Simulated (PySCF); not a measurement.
Electron correlation in Ru⁺ (ruthenium, charge +1)

[Kr] 4d6 5s1, high-spin 6D determinant (an excited configuration). Calculation: PySCF 2.14, in def2-QZVPPD with the def2 core potential (28 electrons) (7s5p4d4f2g, 88 functions); scalar relativity through the core potential. Frozen: 4s2 4p6; 7 electrons correlated.

```
  level  correlation energy (mhartree)
   CCSD                        -143.77
    (T)                          -4.14
CCSD(T)                        -147.91
```

Diagnostics: T1 = 0.0078, D1 = 0.0274, largest double amplitude 0.022.

Q: Is a single reference adequate?

A: Yes, within this model without spin-orbit coupling: T1 lies below 0.03 and no double amplitude reaches 0.07.
